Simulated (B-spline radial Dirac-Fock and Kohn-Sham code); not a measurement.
Conversion-electron coefficients: Fr, 140 keV

Z = 87 (francium), transition energy 140 keV. Method: a Dirac-Hartree-Slater potential of the neutral atom with a Latter tail (no hole, which puts coefficients of high multipoles low close above an edge), finite nucleus with surface currents. Computed with a B-spline atomic structure program. Subshells that would emit electrons below 1 keV are left out.

```
subshell  electron energy (keV)        E2        E3     E5        M2     M5
       K                  38.86     0.295     0.477   1.44      21.2    160
      L1                 121.36    0.0674     0.908   98.1      6.45   1660
      L2                 122.09     0.817      17.0   1960     0.850    448
      L3                 124.97     0.523      9.02    901      1.22   7870
      M1                 135.35    0.0185     0.292   36.5      1.65    611
      M2                 135.67     0.215      4.79    641     0.238    157
      M3                 136.34     0.145      2.59    278     0.348   2900
      M4                 136.86   0.00198    0.0812    162   0.00571   86.5
      M5                 137.00   0.00120     0.102    112  0.000421    312
      N1                 138.85   0.00515    0.0840   10.9     0.451    182
      N2                 139.02    0.0571      1.29    179    0.0639   44.7
      N3                 139.19    0.0382     0.690   75.5    0.0926    820
      N4                 139.40  0.000575    0.0239   49.3   0.00169   26.7
      N5                 139.42  0.000342    0.0301   33.9  0.000121   96.0
      N6                 139.73  2.17e-06  4.81e-05  0.179  1.14e-06  0.300
      N7                 139.73  2.38e-06  2.82e-05  0.203  6.45e-07  0.306
   total                             2.21      37.9   4620      32.8  15700
```

**Question.** For a pure E5 transition, what fraction of decays emits a photon?

**Answer.** 1/(1 + α) = 0.000217 with the total α = 4620; the total includes the outer subshells that are not listed.
